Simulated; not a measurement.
Results of a calculation; reference values are marked as such.
Question: These are the eigenvalues of the occupied orbitals of an atom or ion with whole-number occupations (Ry). Code: a radial shooting solver on a logarithmic mesh with Libxc functionals. Model: non-relativistic Kohn-Sham, LB94 model potential, spin-polarised, spherical densities, point nucleus.

1s down: -7597.337
1s up: -7597.330
2s down: -1722.738
2s up: -1722.707
2p up: -1689.251
2p down: -1689.047
3s up: -729.2529
3s down: -728.3486
3p up: -716.9877

Which element is it, and in what charge state? The configuration may be excited. Open shells, if any, are filled with parallel spins first.

Answer: Z = 90, thorium, charge +77: Th77+ in [Ne] 3s2 3p1. The list shows which subshells hold electrons but not how many an open one holds; the 1s level, -3798.7 hartree, gives Z - s = 87.2 by -(Z - s)^2/2, which with screening narrows Z to a few neighbours, and the depths of the outer levels then fix element, charge and occupations together.

Timing: the run behind this took 0.08 s of wall time on one thread (processor not recorded).
